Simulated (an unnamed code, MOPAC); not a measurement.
Molecule: NS, net charge 0, doublet state. SMILES: [N]=S
Geometry from a B3LYP-D3(BJ)/def2-TZVP (unnamed code) optimisation:
```xyz
2

N      0.0000     0.0000    -1.0378
S      0.0000     0.0000     0.4540
```
Charge 0, spin multiplicity 2.

Wanted: vertical ionisation energy to the singlet, in eV. Set-up: UHF or UKS for open shells; non-relativistic; no spin-orbit coupling; six Cartesian d functions in 6-31G* and its kin unless marked 5d; each state is the SCF solution reached for its charge and spin. Ab initio and DFT rows: single points at B3LYP-D3(BJ) geometries (unnamed code). Semi-empirical rows: differences of heats of formation at the shared geometry for vertical values.

| species | coefficient | E at B3LYP/6-31G* (unnamed code), Eh | E at B3LYP/def2-TZVPD (unnamed code), Eh | heat of formation at MNDO (MOPAC), kcal/mol |
|---|---|---|---|---|
| charge 1, singlet | +1 | -452.52265 | -452.57842 | 288.86 |
| charge 0, doublet | -1 | -452.85811 | -452.91989 | 67.60 |

 1 Eh = 27.2114 eV and 1 eV = 23.0605 kcal/mol.

Task: Work the quantity out at each level.

Result: 
- B3LYP/6-31G*: the sum of coefficient times E is 0.33546 Eh, or 9.128 eV. Result: 9.13 eV.
- B3LYP/def2-TZVPD: the sum of coefficient times E is 0.34147 Eh, or 9.292 eV. Result: 9.29 eV.
- MNDO: the sum of coefficient times heat of formation is 221.26 kcal/mol, or 9.59 eV.
